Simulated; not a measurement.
Values are calculated unless marked as measured or tabulated.
Sb4+, configuration [Kr] 4d9 5s1 6s1 (not the ground configuration). Code: a radial shooting solver on a logarithmic mesh with Libxc functionals. Model: scalar-relativistic Kohn-Sham, exchange-only PBE, spin-polarised, spherical densities, point nucleus; open shells are filled with parallel spins first (spin-orbit coupling, left out, can overturn this in heavy ions).

Unscreened Slater integrals over Kohn-Sham orbitals (eV). They are taken over the spin-up orbitals.

| integral | value |
|---|---|
| F0(6s,6s) | 6.5716 |
| F0(6s,5s) | 7.9861 |
| G0(6s,5s) | 0.52780 |
| F0(6s,4d) | 8.6494 |
| G2(6s,4d) | 0.44588 |
| F0(6s,4p) | 8.7556 |
| G1(6s,4p) | 0.31388 |
| F0(5s,5s) | 13.024 |
| F0(5s,4d) | 15.696 |
| G2(5s,4d) | 2.1792 |
| F0(5s,4p) | 16.074 |
| G1(5s,4p) | 1.2605 |
| F0(4d,4d) | 24.822 |
| F2(4d,4d) | 12.591 |
| F4(4d,4d) | 8.3501 |
| F0(4d,4p) | 26.661 |
| F2(4d,4p) | 13.541 |
| G1(4d,4p) | 17.218 |
| G3(4d,4p) | 10.656 |
| F0(4p,4p) | 28.988 |
| F2(4p,4p) | 15.233 |

Derived for the open shells (J is the average intra-shell exchange parameter used in DFT+U). 4d: Racah B = F2/49 - 5 F4/441 = 0.1623 eV, C = 35 F4/441 = 0.6627 eV, C/B = 4.08, F4/F2 = 0.663, J = (F2 + F4)/14 = 1.496 eV.

The run behind this took 0.22 s of wall time on one thread (processor not recorded).
